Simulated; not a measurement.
Born–Oppenheimer molecular dynamics of Ge2H6 (8 atoms, charge 0, multiplicity 1). It starts from a relaxed structure.

Method: RKS PBE/def2-SVP.

```
ensemble        : NVT, Nosé–Hoover chain
time step       : 1 fs
steps asked     : 166
set temperature : 300 K
thermostat      : time constant 3 fs, chain length 1
seed            : 730614
```

Frames 2 fs apart, positions in Å, forces in eV/Å.

Velocities at 50.0 fs (Å/ps):

```
Ge -0.94 0.24 1.42
Ge 0.52 -0.75 -1.55
H -2.58 22.09 2.75
H -3.49 8.18 15.95
H -4.00 5.81 -5.26
H 5.83 3.76 15.44
H 16.04 -8.32 -14.85
H 18.68 5.16 -4.28
```

```xyz
8
Properties=species:S:1:pos:R:3:forces:R:3 time_fs=50.0 energy_less_start_eV=0.387 T=174
Ge -0.010 0.004 -0.046 1.92 0.90 0.87
Ge 0.008 -0.009 2.446 -1.35 1.85 -0.20
H -1.517 0.343 2.872 0.68 -0.72 -0.10
H 0.659 -1.180 3.167 0.04 -0.45 0.08
H 0.596 1.339 3.023 0.27 -0.37 -0.27
H 1.474 0.402 -0.520 -0.65 -0.01 0.23
H -0.966 0.897 -0.802 -0.54 0.35 -0.06
H -0.082 -1.398 -0.474 -0.38 -1.55 -0.55
8
Properties=species:S:1:pos:R:3:forces:R:3 time_fs=52.0 energy_less_start_eV=0.391 T=207
Ge -0.011 0.005 -0.043 1.90 0.33 0.73
Ge 0.009 -0.011 2.443 -1.37 1.80 -0.05
H -1.509 0.375 2.875 0.66 -0.77 -0.11
H 0.652 -1.172 3.201 -0.01 -0.35 -0.02
H 0.593 1.344 3.006 0.32 -0.35 -0.27
H 1.473 0.409 -0.484 -0.56 0.02 0.18
H -0.944 0.887 -0.834 -0.60 0.38 -0.06
H -0.051 -1.417 -0.493 -0.34 -1.06 -0.40
8
Properties=species:S:1:pos:R:3:forces:R:3 time_fs=54.0 energy_less_start_eV=0.330 T=424
Ge -0.012 0.006 -0.039 1.28 -0.80 0.16
Ge 0.009 -0.011 2.439 -1.01 1.29 0.09
H -1.471 0.380 2.875 0.27 -0.68 -0.01
H 0.644 -1.176 3.242 -0.14 -0.08 -0.25
H 0.604 1.335 2.975 0.41 -0.19 -0.21
H 1.449 0.419 -0.432 -0.15 0.11 0.02
H -0.942 0.891 -0.876 -0.36 0.12 0.18
H -0.027 -1.484 -0.534 -0.30 0.22 0.03
8
Properties=species:S:1:pos:R:3:forces:R:3 time_fs=56.0 energy_less_start_eV=0.404 T=405
Ge -0.012 0.006 -0.034 0.35 -1.59 -0.42
Ge 0.008 -0.010 2.434 -0.32 0.56 0.11
H -1.416 0.359 2.874 -0.49 -0.43 0.21
H 0.628 -1.185 3.280 -0.22 0.17 -0.49
H 0.633 1.316 2.930 0.50 0.05 -0.10
H 1.415 0.436 -0.370 0.46 0.26 -0.20
H -0.955 0.901 -0.917 -0.02 -0.22 0.51
H -0.012 -1.556 -0.581 -0.26 1.20 0.38
8
Properties=species:S:1:pos:R:3:forces:R:3 time_fs=58.0 energy_less_start_eV=0.493 T=259
Ge -0.012 0.007 -0.029 -0.19 -1.84 -0.74
Ge 0.008 -0.009 2.430 0.26 0.13 0.04
H -1.380 0.323 2.882 -1.12 -0.15 0.42
H 0.604 -1.188 3.300 -0.18 0.23 -0.59
H 0.681 1.300 2.881 0.47 0.15 -0.03
H 1.397 0.462 -0.316 0.78 0.34 -0.33
H -0.968 0.902 -0.940 0.18 -0.38 0.71
H -0.006 -1.584 -0.614 -0.21 1.53 0.53
8
Properties=species:S:1:pos:R:3:forces:R:3 time_fs=60.0 energy_less_start_eV=0.399 T=356
Ge -0.012 0.006 -0.024 0.01 -1.61 -0.81
Ge 0.007 -0.009 2.425 0.17 0.26 0.07
H -1.385 0.282 2.904 -0.98 -0.02 0.38
H 0.575 -1.182 3.298 -0.03 0.08 -0.51
H 0.744 1.289 2.833 0.28 0.05 -0.01
H 1.408 0.499 -0.277 0.51 0.24 -0.31
H -0.975 0.890 -0.935 0.18 -0.33 0.69
H -0.008 -1.555 -0.626 -0.15 1.34 0.49
8
Properties=species:S:1:pos:R:3:forces:R:3 time_fs=62.0 energy_less_start_eV=0.246 T=443
Ge -0.011 0.004 -0.021 0.67 -0.89 -0.51
Ge 0.007 -0.008 2.421 -0.45 0.72 0.18
H -1.425 0.243 2.939 -0.22 0.02 0.12
H 0.547 -1.175 3.277 0.17 -0.22 -0.31
H 0.813 1.280 2.787 0.00 -0.15 0.02
H 1.436 0.543 -0.251 -0.08 0.01 -0.23
H -0.975 0.867 -0.905 -0.01 -0.08 0.49
H -0.015 -1.479 -0.620 -0.08 0.60 0.23
8
Properties=species:S:1:pos:R:3:forces:R:3 time_fs=64.0 energy_less_start_eV=0.245 T=245
Ge -0.011 0.002 -0.018 1.23 0.11 0.09
Ge 0.006 -0.007 2.418 -0.95 1.02 0.25
H -1.464 0.211 2.971 0.41 0.05 -0.11
H 0.530 -1.176 3.249 0.30 -0.44 -0.14
H 0.869 1.268 2.751 -0.21 -0.27 0.07
H 1.457 0.578 -0.238 -0.48 -0.16 -0.17
H -0.975 0.846 -0.865 -0.28 0.24 0.22
H -0.024 -1.399 -0.607 -0.03 -0.54 -0.20
8
Properties=species:S:1:pos:R:3:forces:R:3 time_fs=66.0 energy_less_start_eV=0.291 T=113
Ge -0.010 0.001 -0.016 1.41 0.74 0.50
Ge 0.005 -0.005 2.416 -1.10 0.93 0.32
H -1.481 0.190 2.992 0.67 0.10 -0.21
H 0.527 -1.191 3.223 0.32 -0.44 -0.11
H 0.904 1.250 2.726 -0.28 -0.26 0.13
H 1.457 0.600 -0.234 -0.57 -0.22 -0.16
H -0.985 0.837 -0.827 -0.44 0.42 0.05
H -0.032 -1.356 -0.605 -0.01 -1.27 -0.51
8
Properties=species:S:1:pos:R:3:forces:R:3 time_fs=68.0 energy_less_start_eV=0.233 T=198
Ge -0.009 0.000 -0.013 1.11 0.52 0.38
Ge 0.004 -0.004 2.414 -0.94 0.47 0.37
H -1.471 0.173 3.003 0.60 0.15 -0.19
H 0.536 -1.221 3.195 0.23 -0.22 -0.21
H 0.926 1.225 2.708 -0.23 -0.11 0.20
H 1.436 0.611 -0.236 -0.39 -0.16 -0.20
H -1.010 0.845 -0.790 -0.38 0.36 0.05
H -0.040 -1.363 -0.621 0.00 -1.01 -0.41
8
Properties=species:S:1:pos:R:3:forces:R:3 time_fs=70.0 energy_less_start_eV=0.148 T=404
Ge -0.006 -0.001 -0.011 0.32 -0.29 -0.15
Ge 0.002 -0.002 2.412 -0.48 -0.23 0.33
H -1.436 0.161 3.008 0.21 0.21 -0.03
H 0.556 -1.264 3.155 0.07 0.11 -0.34
H 0.942 1.192 2.696 -0.07 0.13 0.28
H 1.397 0.618 -0.247 0.05 0.00 -0.27
H -1.053 0.868 -0.746 -0.10 0.09 0.17
H -0.048 -1.411 -0.655 0.01 -0.02 0.01
8
Properties=species:S:1:pos:R:3:forces:R:3 time_fs=72.0 energy_less_start_eV=0.182 T=399
Ge -0.003 -0.001 -0.008 -0.61 -0.94 -0.61
Ge -0.001 0.001 2.410 0.22 -0.88 0.12
H -1.389 0.156 3.013 -0.42 0.27 0.24
H 0.581 -1.307 3.096 -0.08 0.39 -0.39
H 0.956 1.159 2.694 0.09 0.34 0.33
H 1.355 0.625 -0.271 0.54 0.21 -0.36
H -1.106 0.898 -0.690 0.24 -0.23 0.28
H -0.058 -1.466 -0.693 0.02 0.84 0.40
```

Of the whole run (166 fs, mean temperature of the second half 307 K): The conserved energy stayed within 1.3 meV per atom of its start (net change 0.44 meV per atom), so the integration is sound. A run of 0.17 ps of so small a system gives no equilibrium averages.

Run time: 3.6 min on 2 threads of Arm Neoverse V1, on a shared host, peak memory 0.13 GiB.
